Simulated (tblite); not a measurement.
Species: C₅H₄ClN.
Geometry (GFN2-xTB, Å), atoms numbered from 1 in this order:
```
atom  x, y, z in Å
N1     4.3204   -0.3911    0.4385
C2     3.2012   -0.1540    0.3338
C3     1.8731    0.1238    0.2097
C4     0.6991    0.3828    0.0959
C5    -0.7070    0.6691   -0.0352
C6    -1.5364   -0.5845    0.2393
Cl7   -3.2758   -0.2129    0.0722
H8    -0.9070    1.0323   -1.0475
H9    -0.9808    1.4577    0.6716
H10   -1.3781   -0.9461    1.2554
H11   -1.3034   -1.3744   -0.4749
```

Computed with GFN2-xTB (tblite): harmonic, unscaled wavenumbers at the GFN2-xTB geometry, gas phase. The method is semi-empirical: single wavenumbers can be off by several per cent or more. One conformer, not necessarily the lowest.

Harmonic wavenumbers (cm⁻¹): 56.3, 68.4, 147.4, 179.9, 252.5, 299.0, 405.7, 487.2, 490.6, 708.4, 769.4, 777.8, 981.7, 1042.0, 1103.3, 1193.5, 1222.9, 1224.0, 1304.5, 1429.0, 1438.8, 2310.7, 2371.8, 2952.9, 2965.6, 2984.7, 2985.6.

A = 20077, B = 594.9, C = 582.0 MHz; mass 113.003 u (most abundant isotopes); point group Cs, symmetry number 1.

Question: What is the zero-point energy?

Answer: Half the sum of the wavenumbers: 16077 cm⁻¹ = 192.32 kJ/mol.

Question: Give the ideal-gas entropy at 298.15 K and 1 bar in the rigid-rotor, harmonic-oscillator model (classical rotation).

Answer: Translation 167.81, rotation 118.10, vibration 85.52: S = 371.4 J/(mol K).

Question: And Cp and H(298.15 K) − H(0)?

Answer: Cp = 114.01 J/(mol K), of which vibrations give 80.75 (their classical limit is 27 R = 224.5); H(298.15 K) − H(0) = 23.00 kJ/mol without the zero-point energy, 13.08 from vibrations.

Question: How do the functions run with temperature in this model?

Answer: 
| T (K) | S (J/(mol K)) | Cp (J/(mol K)) | H − H(0) (kJ/mol) | G − H(0) (kJ/mol) | ln q(vib) |
| --- | --- | --- | --- | --- | --- |
| 100 | 276.5 | 66.3 | 4.93 | -22.72 | 1.31 |
| 200 | 330.6 | 91.8 | 12.88 | -53.24 | 3.22 |
| 300 | 372.1 | 114.4 | 23.21 | -88.44 | 5.04 |
| 500 | 439.9 | 151.8 | 50.05 | -169.89 | 8.41 |
| 800 | 519.8 | 187.7 | 101.45 | -314.35 | 12.92 |
| 1000 | 563.4 | 203.5 | 140.65 | -422.78 | 15.62 |

q(vib) and H(0) count from the zero-point level.

Question: Which modes carry the vibrational entropy at 298.15 K?

Answer: 56.3 cm⁻¹: 19.17; 68.4 cm⁻¹: 17.57; 147.4 cm⁻¹: 11.32; 179.9 cm⁻¹: 9.75; 252.5 cm⁻¹: 7.17; 299.0 cm⁻¹: 5.95 J/(mol K); the other 21 give 14.60 together.

Question: Blend soft modes into free rotors: weight 1/[1 + (100 cm⁻¹/ν̃)⁴] for the oscillator and the rest for a rotor with moment μB/(μ + B), μ = h/(8π²ν), B = 10⁻⁴⁴ kg m². What vibrational entropy results?

Answer: 77.67 J/(mol K) in place of 85.52, which changes −T·S at 298.15 K by +2.34 kJ/mol.

Hindered rotation and anharmonicity are outside this model. Other conformers, if any are populated, would add a mixing term that is left out.

Run time: the GFN2-xTB harmonic vibrations run behind this (11 atoms in its input) took 0.27 s on one thread of Arm Neoverse V1, with a peak memory of 0.18 GiB. The host was shared with other jobs.
